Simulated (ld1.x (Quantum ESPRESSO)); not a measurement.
Building the RRKJ potential for Rb (Z = 37) (PW91, fully relativistic).

ld1.x (Quantum ESPRESSO) 7.5 input, shortened:

```
&input
   title='Rb', zed=37., rel=2, dft='PW91', iswitch=3,
   config='[Kr] 4d0 5s0.5 5p0', rel_dist='average'
 /
 &inputp
   pseudotype=2, tm=.false., lloc=-1, rcloc=3.15,
   nlcc=.false.
 /
3
5S  1  0   0.50   0.00  2.90  2.90  0.0
5P  2  1   0.00   0.00  3.40  3.40  0.0
4D  3  2   0.00   0.00  4.00  4.00  0.0
 &test
   configts(1)='4d0 5s0.5 5p0'
 /
```

Open shells are filled in proportion to 2j + 1 (rel_dist='average').

Problem. Is a potential produced?

Solution. No. ld1.x (Quantum ESPRESSO) 7.5 stopped with "compute_chi: n is too large": the Bessel-function wave could not be built (negative determinant in compute_phi), and the routine for χ then failed on it.

The calculation behind this lasted 0.16 s of wall time on one thread (processor not recorded).
